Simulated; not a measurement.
BC5 (the lowest doublet isomer of a short search). The state is a doublet with charge 0. Geometry PBE-D4/def2-SVP, basis def2-TZVP.

```tsv
atom	x (Å)	y (Å)	z (Å)
B1	0.351	0.793	0.589
C2	-0.750	0.243	-0.771
C3	1.102	-0.377	1.125
C4	0.418	-0.999	0.206
C5	-0.624	1.459	-0.320
C6	-0.496	-1.119	-0.829
```

| run | HOMO (eV) | LUMO (eV) |
| --- | --- | --- |
| A | -6.87 | -6.14 |
| B | -7.51 | -5.45 |
| C | -7.01 | -6.57 |
| D | -10.57 | -2.79 |
| E | -7.09 | -5.81 |
| F | -7.99 | -5.13 |

LC-ωPBE has ω = 0.4 bohr⁻¹. The structure comes from a short search, and lower isomers may exist.

HOMO and LUMO are taken over both spins.

Q: The runs used LC-ωPBE, LDA (SPW92), PBE, PBE0, r2SCAN, r2SCANh. Estimate which is which.

A: A PBE (0 % exact exchange); B r2SCANh (10 % exact exchange); C LDA (SPW92) (0 % exact exchange); D LC-ωPBE (range-separated); E r2SCAN (0 % exact exchange); F PBE0 (25 % exact exchange). Exact exchange lowers occupied and raises empty levels; among semilocal functionals meta-GGAs tend to open the gap a little, and such runs are hard to tell apart. The gap grows from 0.44 eV (LDA (SPW92)) to 7.78 eV (LC-ωPBE).

Cost: 6 timed runs behind this (inputs of 6 atoms) took 0.9 to 4 s of wall time each (median 2.6 s), on 4 threads of Intel Xeon Platinum 8488C. Of these: PBE-D4/def2-TZVP single point, 1.6 s; LC-wPBE/def2-TZVP single point, 4 s. Each time covers all that its run computed. The hosts were shared with other jobs. The program was a development build.
